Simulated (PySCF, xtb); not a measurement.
NO2, SMILES [N+](=O)=O, charge +1.

GFN2-xTB run with xtb at its own geometry gives an orbital gap of 7.39 eV.

The structure is a stationary point at TPSSh-D3(BJ)/def2-TZVP.

### Question
What does PBE/def2-TZVPD (PySCF) give? (The exact figures need the calculation; the answer reports its results.)

### Answer
gap 7.41 eV (levels -19.47 and -12.06 eV).
